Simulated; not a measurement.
## Match the barriers

Saddle point of CH$_{7}$Al$_{2}$O$_{4}$, doublet (CH₅Al₂O₃ ([CH3][Al][O][Al]([OH])[OH]) + H₂O → AlH₃O₃ ([OH][Al]([OH])[OH]) + CH₄AlO ([CH3][Al][OH]); bonds formed: O2–H7; dative contacts that become bonds: Al1–O8; bonds broken: H7–O8), PBE0-D4/def2-TZVP structure:

```
14
angstrom
Al -0.5956 -1.2964 0.7772
O 0.5129 0.1822 0.4629
Al 0.7757 1.8371 0.2054
O -0.4949 2.9349 0.0610
O 2.3750 2.3556 0.1157
C -1.7543 -1.6429 -0.7734
H 1.2317 -0.7643 0.4921
O 1.1256 -2.0087 0.5626
H -1.4202 2.7008 0.0924
H 2.6143 3.2686 -0.0307
H -1.1671 -1.5932 -1.6969
H -2.5627 -0.9085 -0.8425
H -2.2180 -2.6315 -0.7190
H 1.5777 -2.4336 1.2932
```

Basis: def2-TZVPP, with def2-QZVPP for the basis limit; cores frozen in the correlated methods; orbitals are unrestricted. Extrapolation: Hartree–Fock as exp(−7.88 √X), correlation as X^−2.97. Four methods, as single points on the PBE0-D4 structures, gave these electronic barriers from the start structure: 12.91, 14.99, 16.45, 20.47 kcal/mol.

Problem. The methods were, in alphabetical order, CCSD(T), HF, PBE0-D4, SPW92. Which gave which? (A judgement: the text doesn't fix the answer.)

Solution. The calculation gives: SPW92 12.91; PBE0-D4 14.99; CCSD(T) 16.45; HF 20.47 kcal/mol. For comparison, CCSD(T) at an estimated basis limit (MP2 extrapolated from triple and quadruple zeta, plus CCSD(T) − MP2 in triple zeta) gives 16.42 kcal/mol.

The T1 diagnostic stays at or below 0.014. ⟨S²⟩ of the unrestricted Hartree–Fock references: 0.75 (a pure state has 0.75).

Labels in which every atom is bracketed show which atoms are joined, not bond orders.

For scale, one of the runs: CCSD(T)/def2-TZVPP, 337 basis functions, launched by `dft run in.yaml --threads 4 --pin off --events-out ev --progress --plain --max-ram 46080MiB --backend cuda --devices 0, --max-vram 37GiB`. Time: 43 s of wall clock on 4 CPU threads of an AMD EPYC 7R13 and a share of one NVIDIA H100; the host was shared. Peak host memory: 0.91 GiB.
